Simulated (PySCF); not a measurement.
Isomers of C5H12SSi. Computed with PySCF 2.14.0, density-fitted response routines, TDDFT CAM-B3LYP/def2-SVPD, vertical, gas phase, core orbitals frozen in the response. Geometries: GFN2-xTB; one conformer of each isolated species. Triplets are in the Tamm–Dancoff approximation.

A. `CS/C=C(/C)C[SiH3]`
B. `CC(C)[C@H]1CS[SiH2]1`
C. `CC(C)S[C@H]1C[SiH2]1`
D. `C[SiH2]SC1(C)CC1`

Lowest singlet levels (six at most, fewer where fewer were computed) with oscillator strengths:

1. 241 nm (f 0.003); 227 nm (f 0.013); 221 nm (f 0.346); 211 nm (f 0.021); 196 nm (f 0.012); 191 nm (f 0.009); T1 3.79 eV
2. 242 nm (f 0.041); 229 nm (f 0.067); 215 nm (f 0.030); 203 nm (f 0.008); 202 nm (f 0.011); 194 nm (f 0.061); T1 4.42 eV
3. 234 nm (f 0.003); 231 nm (f 0.007); 196 nm (f 0.010); 189 nm (f 0.034); 183 nm (f 0.012); 179 nm (f 0.060); T1 4.89 eV
4. 220 nm (f 0.003); 192 nm (f 0.035); 183 nm (f 0.002); 177 nm (f 0.030); 175 nm (f 0.001); 171 nm (f 0.009); T1 5.27 eV

**Question.** Match each spectrum to its molecule.

**Answer.** 1 = A, 2 = C, 3 = B, 4 = D.
- A: S1 at 5.15 eV, HOMO→LUMO+1 (69%), HOMO→LUMO+7 (10%); Löwdin shares by element: HOMO sulfur 42%, carbon 42% or more (atoms not listed hold the other 17%); LUMO silicon 19%, sulfur 17%, carbon 17% or more (atoms not listed hold the other 47%); HOMO -6.96 and LUMO 1.18 eV.
- B: S1 at 5.30 eV, HOMO→LUMO (66%), HOMO→LUMO+1 (22%); Löwdin shares by element: HOMO sulfur 70%, carbon 11% or more, silicon 9%; LUMO silicon 29%, sulfur 23%, hydrogen 18% or more (atoms not listed hold the other 31%); HOMO -7.92 and LUMO 0.62 eV.
- C: S1 at 5.13 eV, HOMO→LUMO+2 (46%), HOMO→LUMO (32%); Löwdin shares by element: HOMO sulfur 51%, carbon 20% or more, silicon 12% (atoms not listed hold the other 17%); LUMO silicon 35%, hydrogen 11% or more, carbon 10% or more, sulfur 10% (atoms not listed hold the other 35%); HOMO -7.13 and LUMO 0.85 eV.
- D: S1 at 5.64 eV, HOMO→LUMO (67%), HOMO→LUMO+3 (10%); Löwdin shares by element: HOMO sulfur 67%, carbon 12% or more, silicon 9%; LUMO silicon 28%, sulfur 21%, carbon 13% or more, hydrogen 8% or more (atoms not listed hold the other 30%); HOMO -8.01 and LUMO 1.00 eV.
A and C have S1 within 0.02 eV of each other; their strongest listed levels stand at 5.61 eV (f 0.346) and 5.43 eV (f 0.067).

Without π bonds the low states are Rydberg-like; a valence basis with one diffuse set may place them up to an eV too high.

Cost: 4 timed runs behind this (TDDFT CAM-B3LYP/def2-SVPD; inputs of 19 atoms) took 2 to 2.8 min of wall time each, on one thread of Arm Neoverse N1 or Intel Xeon at 2.5 GHz. The hosts were shared, so the times are rough.
